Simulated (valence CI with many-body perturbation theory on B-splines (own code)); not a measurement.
# Level structure of Lv⁴²⁺

Computed by valence CI with perturbative core correlation (CI+MBPT): six valence electrons over a frozen Dirac-Fock core [Xe] 4f14, radial functions for each j: 7 s, 7 p, 8 d, 6 f, 4 g, 1 h, with the one-electron correlation potential Σ1 (screened to all orders), the two-electron term Σ2, the three-electron term Σ3, Breit, model QED; selected single and double excitations, second order for the rest, scaled by the run's own slope (own B-spline code, finite nucleus).

No measured spectrum was set against this ion. As an estimate, large intervals hold to a few tenths of a per cent, small ones and those within an open d or f shell to about a per cent. Among the levels kept, up to 540 cm⁻¹ of a level comes from second order outside the variational space, and about a tenth of that is noise between levels of different J, which matters for small intervals. The list stops below the first excitations out of the core. Only levels of the ground parity were solved; by the run's estimate the other parity begins above the list, which can be wrong where configurations are misplaced. The start configuration was taken from a lighter ion of the sequence.

Levels 1 to 29 of 29, with energies above the lowest level, (5d3/2^4 5d5/2^2) J=4. "Leading %" is the weight of the configuration and term that name the level; weights of strongly mixed levels are sums over their largest components and can fall short, and the name can then belong to a minority configuration. In the jj column 3d3/2^4 stands for four electrons in 3d with j = 3/2. Lifetimes count E1, E2, E3, M1 and M2 decay at the calculated energies, and are blank where another channel may lead or the interval is too uncertain; long ones can be off by a factor of two.

```
No.  Configuration  Term  J  E (cm⁻¹)  Leading %  Lifetime  Second component              Leading jj
  1            5d6    3F  4         0         42                 24 % 5d6 5D  5d3/2^4 5d5/2^2 (99 %)
  2            5d6    3P  2     20452         35     183 s       23 % 5d6 3D  5d3/2^4 5d5/2^2 (99 %)
  3            5d6    3P  0     74115         59    378 ms       30 % 5d6 1S  5d3/2^4 5d5/2^2 (98 %)
  4            5d6    5D  3    369220         54    804 ns       28 % 5d6 3F  5d3/2^3 5d5/2^3 (99 %)
  5            5d6    5D  4    371670         46    916 ns       22 % 5d6 3H  5d3/2^3 5d5/2^3 (99 %)
  6            5d6    5D  1    382320         40    687 ns       31 % 5d6 3P  5d3/2^3 5d5/2^3 (99 %)
  7            5d6    3G  5    395680         62   4.07 μs       37 % 5d6 3H  5d3/2^3 5d5/2^3 (99 %)
  8            5d6    3H  6    398530         63   2.02 ms       37 % 5d6 1I  5d3/2^3 5d5/2^3 (99 %)
  9            5d6    3F  2    412860         46   1.44 μs       26 % 5d6 3P  5d3/2^3 5d5/2^3 (99 %)
 10            5d6    3D  3    417750         34   2.39 μs       24 % 5d6 3G  5d3/2^3 5d5/2^3 (99 %)
 11            5d6    3P  0    436150         54                 40 % 5d6 1S  5d3/2^3 5d5/2^3 (97 %)
 12            5d6    3P  1    452360         74   1.86 μs       20 % 5d6 3D  5d3/2^3 5d5/2^3 (99 %)
 13            5d6    1G  4    457340         49   43.0 μs       25 % 5d6 3F  5d3/2^3 5d5/2^3 (99 %)
 14            5d6    1D  2    458430         29   10.6 μs       25 % 5d6 3P  5d3/2^3 5d5/2^3 (98 %)
 15            5d6    3F  3    458480         58   3.86 μs       36 % 5d6 1F  5d3/2^3 5d5/2^3 (99 %)
 16            5d6    5D  2    754650         66    398 ns       21 % 5d6 3P  5d3/2^2 5d5/2^4 (99 %)
 17            5d6    5D  0    760980         66    355 ns       31 % 5d6 1S  5d3/2^2 5d5/2^4 (99 %)
 18            5d6    3H  4    772920         42    515 ns       33 % 5d6 3F  5d3/2^2 5d5/2^4 (99 %)
 19            5d6    5D  3    777250         37    536 ns       18 % 5d6 3G  5d3/2^2 5d5/2^4 (98 %)
 20            5d6    3H  5    786500         62    856 ns       37 % 5d6 3G  5d3/2^2 5d5/2^4 (99 %)
 21            5d6    1I  6    797920         63   1.50 μs       37 % 5d6 3H  5d3/2^2 5d5/2^4 (99 %)
 22            5d6    3D  1    802110         51    626 ns       37 % 5d6 3P  5d3/2^2 5d5/2^4 (98 %)
 23            5d6    3F  3    802310         44    770 ns       34 % 5d6 3G  5d3/2^2 5d5/2^4 (99 %)
 24            5d6    1G  4    813740         47   1.07 μs       40 % 5d6 3G  5d3/2^2 5d5/2^4 (99 %)
 25            5d6    3F  2    815450         35    944 ns       30 % 5d6 3P  5d3/2^2 5d5/2^4 (99 %)
 26            5d6    3F  2    847620         62    600 ns       23 % 5d6 3P  5d3/2^2 5d5/2^4 (99 %)
 27            5d6    3F  4    860880         61    989 ns       34 % 5d6 1G  5d3/2^2 5d5/2^4 (99 %)
 28            5d6    1D  2    901790         71   1.16 μs       12 % 5d6 3P  5d3/2^2 5d5/2^4 (98 %)
 29            5d6    1S  0    950140         76    894 ns       22 % 5d6 3P  5d3/2^2 5d5/2^4 (98 %)
```

The ionisation energy to 5d5 2D_5/2 of the next ion comes out as 1605.8 eV. All 29 levels together are meant to be complete up to 1142400 cm⁻¹.

The run behind this took 38 min (wall time) on one thread of Intel Xeon at 2.3 GHz. The host was shared with other jobs, which can slow a run.
